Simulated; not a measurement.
Values are calculated unless marked as measured or tabulated.
All-electron atom: N II in [He] 2s2 2p2 (the NIST ground configuration).

Code: a radial shooting solver on a logarithmic mesh with Libxc functionals. Model: scalar-relativistic Kohn-Sham, BLYP, spin-polarised, spherical densities, point nucleus; open shells are filled with parallel spins first.

Energy parts (hartree):
total: -54.08405
kinetic: 54.02208
electron-nucleus: -124.13935
Hartree: 22.36755
exchange-correlation: -6.33433

Orbitals (lengths in bohr, moments of r in powers of bohr; r(max) is where P^2 peaks; r(90%) holds 90 % of the orbital's charge):
orbital,occ.,eigenvalue (hartree),r(max),<r^4>,r(90%)
1s up,1,-14.78393,0.1483,0.01350,0.413
1s down,1,-14.73979,0.1481,0.01330,0.411
2s up,1,-1.23438,0.9796,6.157,1.95
2s down,1,-1.10549,0.9948,7.218,2.02
2p up,2,-0.80535,0.9000,8.694,2.11
2p down,0,-0.68025,0.9271,11.83,2.27

The highest occupied level is 2p up at -21.915 eV. Spin moment in Bohr magnetons: 2. For comparison, the ionisation energy in NIST's Atomic Spectra Database is 29.601 eV (semi-empirical). In exact Kohn-Sham theory the highest level is minus the ionisation energy, but local and semilocal functionals leave it too shallow, through self-interaction and a potential that decays too fast; potentials with the right tail come closer. The density falls to 0.001 e/bohr^3 at r = 3.01 bohr. Summed over all electrons, <r^2> = 7.850 bohr^2, which gives a Langevin (diamagnetic) susceptibility term of -6.22 x 10^-6 cm^3/mol.

Cost: the calculation behind this needed 0.08 s of wall time on one thread (processor not recorded).
